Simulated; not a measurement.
Two structures of CH₆InNO, singlet, reached by relaxing down either side of one saddle point (PBE0-D4/def2-TZVP). Energies are electronic, without zero-point energy. Program: an electronic-structure code. Basis: def2-TZVPP and def2-QZVPP. Cores are frozen in the correlated methods. Filled d shells of the heavier atoms are correlated. Core potentials replace the inner electrons of the atoms past krypton. The def2 sets are not built for correlating such inner shells, so the correlated values are less sure here. Extrapolation: Hartree–Fock as exp(−7.88 √X), correlation as X^−2.97. First:

```tsv
atom	x (Å)	y (Å)	z (Å)
In1	-0.0963	0.3234	-0.1221
O2	-0.6756	2.1053	0.5720
N3	-0.1786	0.4226	-2.1287
H4	-0.1905	1.3438	-2.5409
C5	0.3225	-1.3235	1.1723
H6	-0.7437	2.1449	1.5276
H7	0.3821	-0.1987	-2.6906
H8	-0.5558	-1.5402	1.7814
H9	0.5850	-2.2094	0.5952
H10	1.1508	-1.0680	1.8339
```

Second:

| atom | x (Å) | y (Å) | z (Å) |
| --- | --- | --- | --- |
| In1 | 0.1285 | -0.4285 | -0.5407 |
| O2 | -0.2353 | 1.9267 | 0.1056 |
| N3 | -0.1444 | 0.6131 | -2.1259 |
| H4 | -0.2639 | 1.9027 | -0.8939 |
| C5 | 0.3647 | -1.4725 | 1.2771 |
| H6 | -1.0835 | 2.2649 | 0.4026 |
| H7 | 0.0162 | 0.1420 | -3.0118 |
| H8 | -0.5949 | -1.5382 | 1.7907 |
| H9 | 0.7401 | -2.4783 | 1.0906 |
| H10 | 1.0726 | -0.9319 | 1.9056 |

(1) Which bonds change from the first to the second?

(2) Give the saddle point's structure and its height above each. (An estimate is asked for; the value comes from the calculation.)

T1 diagnostic: at most 0.022.

## Answers

(1) CH₆InNO ([CH3][In]([NH2])[OH]) → CH₄InN ([CH3][In][NH]) + H₂O (still joined by a long In–O bond); bonds formed: O2–H4; bonds broken: N3–H4; bonds weakened to dative contacts: In1–O2.

(2) The calculation gives: 182.1 kJ/mol above the first and 14.8 kJ/mol above the second (CCSD(T) at an estimated basis limit (MP2 extrapolated from triple and quadruple zeta, plus CCSD(T) − MP2 in triple zeta)).
```xyz
10
angstrom
In 0.1174 -0.3397 -0.4321
O -0.2204 1.8880 0.0098
N -0.2866 0.6420 -2.0512
H -0.2851 1.6961 -1.1063
C 0.3719 -1.4893 1.3153
H -1.0321 2.2731 0.3482
H 0.0940 0.3766 -2.9510
H -0.5828 -1.5689 1.8366
H 0.7311 -2.4872 1.0681
H 1.0928 -0.9906 1.9626
```

Labels in which every atom is bracketed show which atoms are joined, not bond orders.

For scale, one of the runs: CCSD(T)/def2-TZVPP, 227 basis functions, launched by `dft run in.yaml --threads 4 --pin off --events-out ev --progress --plain --max-ram 9574MiB`. Hardware: 4 CPU threads of an Arm Neoverse V1, shared host. Wall time 2.6 min; peak host memory 4.3 GiB.
